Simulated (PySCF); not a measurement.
Isomers of C2H9FSi2, one GFN2-xTB conformer each. Single-point energies are computed at PBE0/pcSseg-1 (PySCF, gas phase, no added dispersion term), electronic only.

Question: Rank them by PBE0/pcSseg-1 energy, lowest first (kJ/mol).
A. `[CH3:1][SiH2:2][Si@H:3]([CH3:4])[F:5]` with C1–Si2–Si3–C4 -145°
B. `[CH3:1][C@H:2]([SiH3:3])[SiH2:4][F:5]` with C1–C2–Si4–F5 -56°

Answer: A (0.0), B (47.7).

As drawn, the lower has an Si–Si bond, which the higher lacks. GFN2-xTB itself gives, in the same order: 36.5, 0.0. GFN2-xTB puts C[C@H]([SiH3])[SiH2]F lowest instead.

Which frontier levels, dipoles and rotational constants go with these structures?

```json
{"SMILES": "C[SiH2][Si@H](C)F", "HOMO (eV, PBE0/pcSseg-1)": "-8.15", "LUMO (eV)": "-0.43", "dipole (D)": "1.88", "A, B, C (MHz)": "4773, 1591, 1392"}
{"SMILES": "C[C@H]([SiH3])[SiH2]F", "HOMO (eV, PBE0/pcSseg-1)": "-8.43", "LUMO (eV)": "0.07", "dipole (D)": "1.49", "A, B, C (MHz)": "5343, 1646, 1351"}
```

Of two timed runs behind this (PBE0/pcSseg-1 NMR shielding; inputs of 14 atoms), the shorter took 14 s of wall time and the longer 30 s, on one thread of Arm Neoverse N1 or Intel Xeon Platinum 8488C. The hosts were shared with other jobs, which can slow a run.
